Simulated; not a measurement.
A set of 12 reactions (ligand exchange), with CCSD(T)/CBS values in kJ/mol:

```json
{"reaction": "`CS[BH][GeH3]` + `C=C[SiH2]S` → `C=C[SiH2][S][GeH3]` + `BSC`", "ΔE": "-49.6"}
{"reaction": "`[CH3][InH2]` + `N=C=O` → `O=C=[N][InH2]` + CH₄", "ΔE": "-111.3"}
{"reaction": "`[SiH3]C([SiH3])I` + HBr → `[SiH3]Br` + `[SiH3]CI`", "ΔE": "-83.3"}
{"reaction": "`C[O][Cd][NH2]` + HBr → `[NH2][Cd][Br]` + CH₃OH", "ΔE": "-150.9"}
{"reaction": "`[OH][Al]([F])[F]` + NH₃ → `[NH2][Al]([OH])[F]` + H–F", "ΔE": "89.4"}
{"reaction": "`[SiH3][SiH2]O[SiH2]S` + `C[SiH2][TeH]` → `C[SiH2][Te][SiH3]` + `[SiH3]O[SiH2]S`", "ΔE": "-70.9"}
{"reaction": "`C=C=N[SiH2]Cl` + CH₃OH → `CO[SiH2]Cl` + `C=C=N`", "ΔE": "-35.5"}
{"reaction": "`[SiH3][O][Al]([SH])[Cl]` + `C#CS` → `C#CS[SiH3]` + `[OH][Al]([SH])[Cl]`", "ΔE": "47.5"}
{"reaction": "`B[C]1([AlH2])CC1` + H–F → `[F][AlH2]` + `BC1CC1`", "ΔE": "-185.7"}
{"reaction": "`C[C](C)(C)[In]([F])[Cl]` + `CC(C)(C)O` → `CC(C)(C)[O][In]([F])[Cl]` + `CC(C)C`", "ΔE": "-35.1"}
{"reaction": "`CC(S)BO` + `NCS` → `OBNCS` + `CCS`", "ΔE": "-117.3"}
{"reaction": "`BC[SiH2]O` + CH₃OH → `BOC` + `C[SiH2]O`", "ΔE": "-132.5"}
```

Isolated molecules relaxed with PBE0-D4/def2-TZVP; ΔE leaves out vibrations. CCSD(T)/CBS is the MP2 limit (def2-TZVPP, def2-QZVPP) plus CCSD(T) − MP2 in def2-TZVPP, frozen cores. This one scheme is used for every species. Functionals use def2-TZVPP. B3LYP here is the variant with VWN-RPA as its local correlation; programs differ in this. def2 core potentials past Kr. For Br, Cd, Ge, I, In, Te outer-core shells are correlated without core-valence functions, which leaves a few kJ/mol of doubt a bond. Scalar relativity is left out up to krypton. Each species was taken in one conformer, which may not be the lowest.

Problem. Give the mean, mean absolute and largest difference (level minus CCSD(T)/CBS, kJ/mol) for: r2SCAN-D4, PBE0-D4, B3LYP-D4, B2PLYP, PBE0, B3LYP, HF/def2-TZVPP, MP2/def2-TZVPP, SCS-MP2/def2-TZVPP, CCSD(T)/def2-TZVPP, MP2/def2-QZVPP, SCS-MP2/def2-QZVPP, HF/CBS(def2), MP2/CBS(def2). (Best estimate.)

Solution. The calculation gave: 
```
             level  mean  mean absolute  largest
         r2SCAN-D4   0.1            3.6     -7.2
           PBE0-D4   1.3            4.5    -10.1
          B3LYP-D4  -0.4            4.0     -8.6
            B2PLYP  -1.5            4.6    -13.7
              PBE0   0.8            5.0      9.3
             B3LYP  -1.2            6.9    -19.6
     HF/def2-TZVPP  -9.1           14.6    -30.7
    MP2/def2-TZVPP  -0.3            3.4     -9.9
SCS-MP2/def2-TZVPP  -0.9            3.7      7.7
CCSD(T)/def2-TZVPP   1.4            2.5      8.6
    MP2/def2-QZVPP  -1.0            3.3    -12.8
SCS-MP2/def2-QZVPP  -1.7            3.8     -8.8
      HF/CBS(def2)  -9.0           15.3    -31.0
     MP2/CBS(def2)  -1.7            3.7    -14.7
```

The largest T1 diagnostic in the set is 0.018, for `N=C=O` (customary mark 0.02).

CCSD(T)/CBS is a level of theory with its own doubt, and the functionals carry their triple-zeta basis error, so these figures describe this set and don't rank the functionals.

Wall-clock times of runs on species here (2 to 17 atoms): PBE0-D4/def2-TZVPP single point (44 runs), 0.15 to 6 s each on 2 to 4 threads, plus one NVIDIA H100 GPU for 3 of the runs; B3LYP-D4/def2-TZVPP single point (44 runs), 0.25 to 9.5 s each on 2 to 4 threads, plus one NVIDIA H100 GPU for 3 of the runs; CCSD(T)/def2-QZVPP single point (11 runs), 0.75 s to 2.2 min each on 2 to 4 threads, plus one NVIDIA H100 GPU for one of the runs; MP2/def2-QZVPP single point (33 runs), 3.8 to 50 s each on 2 to 4 threads, plus one NVIDIA H100 GPU for 3 of the runs; CCSD(T)/def2-TZVPP single point (44 runs), 0.25 s to 17 min each on 2 to 4 threads, plus one NVIDIA H100 GPU for 4 of the runs; PBE0-D4/def2-TZVP vibrational analysis (35 runs), 1.2 s to 3.6 min each on 2 to 4 threads, plus one NVIDIA H100 GPU for 2 of the runs. They ran on various AMD EPYC, Arm Neoverse and Intel Xeon processors (where recorded). Some hosts and some GPUs were shared with other jobs. The program was a development build.
